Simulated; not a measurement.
Input:

Input:
```yaml
crystal:
  periodic: [false, false, false]
  atoms:
    - {symbol: Zr, position_ang: [0.01858577, 0.22847395, 0.07497822]}
    - {symbol: F, position_ang: [1.71477942, -0.44796938, -0.20933073]}
    - {symbol: F, position_ang: [-0.84756328, -0.75937769, 1.37475321]}
    - {symbol: F, position_ang: [-0.94981955, 0.19190730, -1.49865899]}
basis:
  gaussian:
    orbitals: def2-TZVPD
hamiltonian:
  xc: {name: BHLYP}
magnetization: {spin_polarized: true, initial_magnetization: 1}
```

Task: Which total energy does the run end on?

Result: -346.73171 Eh (BHLYP/def2-TZVPD). The basis has 160 functions.
